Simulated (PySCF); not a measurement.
## How methods differ on the ionisation energy of Np⁷¹⁺

Np⁷¹⁺ [Ar] 3d4 (5D) → Np⁷²⁺ [Ar] 3d3 (4F), as a difference of total energies. All numbers are calculated (PySCF 2.14, the spin-free X2C one-electron Hamiltonian (Gaussian nucleus), in an uncontracted even-tempered set (17 s from 23 bohr⁻², ratio 2.5; 13 p from 30 bohr⁻², ratio 2.5; 7 d from 30 bohr⁻², ratio 2.5; 4 f from 110 bohr⁻², ratio 2.7; 3 g from 160 bohr⁻², ratio 2.7)). Correlated levels: outer shells: [Ne] frozen; virtual orbitals above 40 to 60 times the deepest correlated orbital energy dropped. The calculations carry no spin-orbit coupling.

```csv
method,ionisation energy (eV)
UHF,8780.2
LDA,8777.2
PBE,8776.2
PBE0,8777.7
r2SCAN,8776.3
B2PLYP,8778.8
BHandHLYP,8778.9
MP2 (outer shells),8780.6
SCS-MP2 (outer shells),8780.0
```

Spin-orbit coupling is strong in these open shells (close to jj coupling). The scalar numbers leave it out and a first-order estimate fails, so it can dominate the gap to the real levels.

Breit and QED terms and the two-electron picture change are absent.

For comparison: 8890 ± 60 eV (theoretical estimate listed by NIST; NIST Atomic Spectra Database, ionization energies).
